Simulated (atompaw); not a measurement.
# Pseudopotential generation for Br: PAW (atompaw), PBEsol, scalar-relativistic.

bromine, PAW, made with atompaw 4.2.0.5 (PBEsol, scalar-relativistic). Core [Ar] 3d10, reference 4s2 4p3.5 (charge +1.5). Waves: 4s (bound): rc 1.30 bohr; 4s channel at 1.65 Ry: rc 1.30 bohr; 4p (bound): rc 1.30 bohr; 4p channel at 0.05 Ry: rc 1.15 bohr; 4d channel at 0.25 Ry: rc 1.30 bohr; 4d channel at 1.25 Ry: rc 1.30 bohr. Local part: bessel scheme, radius 1.20 bohr. Core correction: smooth core density matched at 1.00 bohr. Augmentation charge: besselshape compensation charge, radius 1.20 bohr; PAW radius 1.30 bohr; waves and projectors: custom rrkj gramschmidtortho.

Calculated quality:

| Property | Result |
| --- | --- |
| Cutoffs needed | 30 Ry and 55 Ry (the cutoffs (Ry, on a coarse ladder) from which the occupation-weighted sum of valence levels, in a spherical-Bessel basis at the reference potential, stays within 10 and 1 mRy of its value at 400 Ry) |
| Ghost test | ghost state, extra bound levels that the all-electron valence spectrum of the same l lacks: d at -52.2 eV; a true bound ghost makes a file unfit for plane-wave use (spherical-Bessel basis up to 400 Ry, 20 bohr box) |
| Lowest eigenvalue of the overlap operator | 0.16 (p channel) |
| Overlap eigenvalues printed by atompaw (projector basis) | 1.13, 1.78, 2.92, 3.64, 19.6, 21 |
| Share of each valence orbital outside the PAW sphere | 4s 69 %, 4p 81 % |

Generation and tests took about 3.9 s on one core of a shared server CPU.
